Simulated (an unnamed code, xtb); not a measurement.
One start, two levels: GeI4, start shape: tetrahedral.

```xyz
5

Ge     0.0000     0.0000     0.0000
I      0.8283     1.7559     1.8482
I     -0.4095     1.2739    -2.3226
I     -2.2878    -1.1378     0.8105
I      1.8689    -1.8920    -0.3360
```
Charge 0, spin multiplicity 1.

With GFN2-xTB (xtb 6.7.1) the first stationary point (minimum) lies 5.26 kcal/mol below the start; the intended bonds are there, in a shape that is tetrahedral; point group Td.

Q: What does PBE0/def2-TZVP with def2 ECPs, restricted in the unnamed code give from the same start?

A: The same connectivity: the first stationary point (minimum) lies 13.5 kcal/mol below the start; the intended bonds are there, in a shape that is tetrahedral; point group Td.
Distances (Å): Ge1–I2 2.506, Ge1–I3 2.506, Ge1–I4 2.506, Ge1–I5 2.506; angles (°): I2–Ge1–I3 109.5, I2–Ge1–I4 109.5, I2–Ge1–I5 109.5, I3–Ge1–I4 109.5, I3–Ge1–I5 109.5, I4–Ge1–I5 109.5.  Bonds are judged by distance (1.2 times the sum of covalent radii, 1.32 for bridging hydrogen, 1.5 where pieces are held stiffly; atoms across a flat four-ring of two O, N, S or halogen bridges, and doubly bridged s-block atoms, are not joined).
